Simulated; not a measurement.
Geometry (Å), basis cc-pVQZ:
```xyz
3

F     -1.06984    -0.20221     0.03223
C     -0.02403     0.42395    -0.00258
F      1.08585    -0.08043    -0.03051
```

Output of a run of the program:

```
WARN dft: RAYON_NUM_THREADS=1 ignored (pool sized by the plan → 1); use --threads N
Functional definition: HF
integrals: 0.07 GiB planned
229 factors; integrals over basis functions are off by at most 1.4e0 eV
396 factors; integrals over basis functions are off by at most 7.1e-1 eV
mean field: 0.29 GiB planned
mean field evaluation 1: about -6428.1181 eV, gradient 3.9e1 eV
mean field evaluation 2: about -6430.6506 eV, gradient 2.8e1 eV
mean field evaluation 4: about -6432.7485 eV, gradient 9.4e-1 eV
mean field evaluation 8: about -6432.7631 eV, gradient 2.2e-6 eV
mean field -6432.76312041 eV, -236.3996843917 hartree, gradient 1.9e-6 eV, S^2 0.755756; 0 other end points of the search recorded, 0 dependent functions left out
3 core orbitals not correlated
reference -6432.76312041 eV, -236.3996843917 hartree; 9, 8 occupied and 153, 154 virtual orbitals, 396 factors
second order -17.77784008 eV of doubles, -0.00000000 eV of singles
Total energy: -6450.54096049 eV, -237.0530079642 hartree
```

Problem. Write an input that produces this run.

Solution. This is not unique; one that fits is 
```yaml
crystal:
  periodic: [false, false, false]
  atoms:
    - {symbol: F, position_ang: [-1.06983530, -0.20220814, 0.03222829]}
    - {symbol: C, position_ang: [-0.02402531, 0.42395307, -0.00257683]}
    - {symbol: F, position_ang: [1.08585217, -0.08042724, -0.03051041]}
basis:
  gaussian:
    orbitals: cc-pVQZ
    fitting: {mean_field: def2-universal-jkfit, correlation: cc-pVQZ-RIFIT.json}
total_charge: 1
magnetization: {spin_polarized: true, initial_magnetization: 1}
correlation: {method: mp2, electrons: outside_noble_gas}
``` A basis named .json is the Basis Set Exchange file of that set.

Keys are those of the program.
